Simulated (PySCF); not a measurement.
**NQR parameters of Ta(NH)(OSiH3)3, H₁₀NO₃Si₃Ta**

Geometry:
```csv
atom,x (Å),y (Å),z (Å)
Ta1,-0.016,-0.023,0.089
N2,0.330,-0.234,1.812
H3,0.533,-0.349,2.796
O4,1.386,-0.848,-0.919
Si5,2.852,-1.627,-1.074
H6,2.945,-2.742,-0.086
H7,3.962,-0.658,-0.833
H8,2.962,-2.174,-2.457
O9,-0.091,1.851,-0.286
Si10,0.024,3.482,0.036
H11,0.219,3.702,1.500
H12,-1.229,4.157,-0.409
H13,1.185,4.048,-0.712
O14,-1.697,-0.857,-0.286
Si15,-3.052,-1.732,0.136
H16,-3.108,-1.905,1.618
H17,-2.994,-3.071,-0.521
H18,-4.267,-1.002,-0.328
```

Method: field gradients with picture change at PBE0/pcSseg-1 (x2c-TZVPall-2c with s functions decontracted on Ta), spin–orbit X2C-1e with SNSO screening, isolated molecule, Gaussian nuclear model, PBE0-D3(BJ)/def2-SVP geometry; PySCF integrals, density fitting.

Quadrupole moments (barn): 181Ta 3.17, 17O -0.02558, 14N 0.02044. Density functionals give field gradients at transition metals only roughly, most of all for d10 centres.

(1) Give Vzz, the asymmetry η and eQq/h.

(2) What do the heavy atoms' gradients become without picture change?

Answers

(1) 
```json
{"nucleus": "181Ta", "atoms": "Ta1", "Vzz (au)": "-0.283", "η": "0.47", "eQq/h (MHz)": "-210.4"}
{"nucleus": "17O", "atoms": "O4/O9/O14", "Vzz (au)": "0.812", "η": "0.18", "eQq/h (MHz)": "-4.88"}
{"nucleus": "14N", "atoms": "N2", "Vzz (au)": "0.242", "η": "0.02", "eQq/h (MHz)": "1.16"}
```

(2) 
```
atoms  with picture change  without
  Ta1               -0.283   -0.172
```

Vzz in au. Without picture change the untransformed operator acts on decoupled orbitals, whose amplitude near the nucleus is too large, though p and d parts of opposite sign can make the total fall.

The PySCF run behind this (18 atoms in its input) took 17 min of wall time on one thread of Arm Neoverse V2, with a peak memory of 2.5 GiB. The host was shared with other jobs.
